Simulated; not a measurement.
The neptunium ion Np4+, 89 electrons, occupied as [Hg] 5f3 6p5.5 7p0.5 (fractional occupations, a model configuration).

Method: scalar-relativistic Kohn-Sham, PBE, spin-unpolarised, spherical densities, finite nucleus; Fermi nuclear charge, rms radius 5.7436 fm; computed with a radial shooting solver on a logarithmic mesh with Libxc functionals.

Energy parts (eV):
part                       energy
total                  -782191.30
kinetic                 922805.03
electron-nucleus      -1978797.74
Hartree                 286849.04
exchange-correlation    -13047.63

Orbitals (lengths in bohr, moments of r in powers of bohr; <r^-3> diverges for s and p1/2; r(max) is where P^2 peaks; r(90%) holds 90 % of the orbital's charge):
1s: occ. 2; eigenvalue (eV) -119067.2; r(90%) 0.0249; r(max) 0.007973; <1/r> 125.0
2s: occ. 2; eigenvalue (eV) -22393.47; r(90%) 0.0882; r(max) 0.04752; <1/r> 29.47
2p: occ. 6; eigenvalue (eV) -18555.54; r(90%) 0.0862; r(max) 0.04071; <1/r> 24.49; <r^-3> 49730
3s: occ. 2; eigenvalue (eV) -5707.642; r(90%) 0.214; r(max) 0.1346; <1/r> 10.86
3p: occ. 6; eigenvalue (eV) -4644.420; r(90%) 0.224; r(max) 0.1375; <1/r> 9.458; <r^-3> 12110
3d: occ. 10; eigenvalue (eV) -3733.923; r(90%) 0.211; r(max) 0.1125; <1/r> 8.764; <r^-3> 1333
4s: occ. 2; eigenvalue (eV) -1496.568; r(90%) 0.450; r(max) 0.2994; <1/r> 4.742
4p: occ. 6; eigenvalue (eV) -1149.162; r(90%) 0.490; r(max) 0.3205; <1/r> 4.163; <r^-3> 3203
4d: occ. 10; eigenvalue (eV) -803.7152; r(90%) 0.520; r(max) 0.3234; <1/r> 3.761; <r^-3> 322.1
4f: occ. 14; eigenvalue (eV) -439.5458; r(90%) 0.537; r(max) 0.2804; <1/r> 3.419; <r^-3> 72.30
5s: occ. 2; eigenvalue (eV) -367.7998; r(90%) 0.920; r(max) 0.6206; <1/r> 2.147
5p: occ. 6; eigenvalue (eV) -259.6148; r(90%) 1.04; r(max) 0.6897; <1/r> 1.852; <r^-3> 769.0
5d: occ. 10; eigenvalue (eV) -146.5755; r(90%) 1.25; r(max) 0.7775; <1/r> 1.543; <r^-3> 63.65
6s: occ. 2; eigenvalue (eV) -89.4915; r(90%) 1.98; r(max) 1.305; <1/r> 0.9402
6p: occ. 5.5; eigenvalue (eV) -61.8657; r(90%) 2.39; r(max) 1.538; <1/r> 0.7697; <r^-3> 140.9
5f: occ. 3; eigenvalue (eV) -44.2189; r(90%) 1.96; r(max) 0.9975; <1/r> 1.036; <r^-3> 7.177
6d: occ. 0; eigenvalue (eV) -34.8995; r(90%) 3.28; r(max) 2.009; <1/r> 0.5603; <r^-3> 8.392
7s: occ. 0; eigenvalue (eV) -32.2533; r(90%) 4.15; r(max) 2.816; <1/r> 0.4310
7p: occ. 0.5; eigenvalue (eV) -24.8647; r(90%) 4.98; r(max) 3.403; <1/r> 0.3570; <r^-3> 32.45

The highest occupied level is 7p at -24.865 eV. The configuration is held as typed, so some empty levels lie below it. The density falls to 0.001 e/bohr^3 at r = 3.97 bohr. The electron density at the nucleus is 7.466e+06 e/bohr^3 (large components only).

Cost: the calculation behind this took 0.18 s of wall time on one thread of Arm Neoverse V2. The host was shared with other jobs.
